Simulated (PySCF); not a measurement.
## The 45-electron isoelectronic series, spin-free X2C

All values are computed (PySCF 2.14, energy differences of UHF-based or UKS calculations, no spin-orbit coupling). Each ion has its own even-tempered basis scaled to its charge (18s14p8d4f3g for the first); frozen: [Ar] 3d10. Ionisation energies in eV.

| ion | configuration | UHF | LDA | PBE | PBE0 | r2SCAN | MP2 (outer shells) | NIST (with spin-orbit, Breit and QED) |
| --- | --- | --- | --- | --- | --- | --- | --- | --- |
| Bh(62+) | [Kr] 4d9 (2D) | 4350.1 | 4351.7 | 4351.4 | 4351.7 | 4351.3 | 4350.6 | 4301 ± 15 (t) |
| Hs(63+) | [Kr] 4d9 (2D) | 4476.5 | 4478.1 | 4477.8 | 4478.1 | 4477.7 | 4477.1 | 4425 ± 19 (t) |
| Ds(65+) | [Kr] 4d9 (2D) | 4735.6 | 4737.2 | 4736.9 | 4737.2 | 4736.8 | 4736.2 | 4680 ± 30 (t) |

Interpolate the row of Mt(64+).

configuration [Kr] 4d9 (2D); UHF 4605.6; LDA 4607.2; PBE 4606.9; PBE0 4607.2; r2SCAN 4606.8; MP2 (outer shells) 4606.2; NIST (with spin-orbit, Breit and QED) 4551 ± 24 (t).

Each ion has its own basis, which adds noise of up to about 0.1 % along the series.

NIST values marked (s) are semi-empirical, (t) theoretical. Open shells are high-spin determinants of the terms that Hund's rules give.

Spin-orbit coupling of the open shells is absent from the calculated values and included in NIST's; it grows fast with Z.
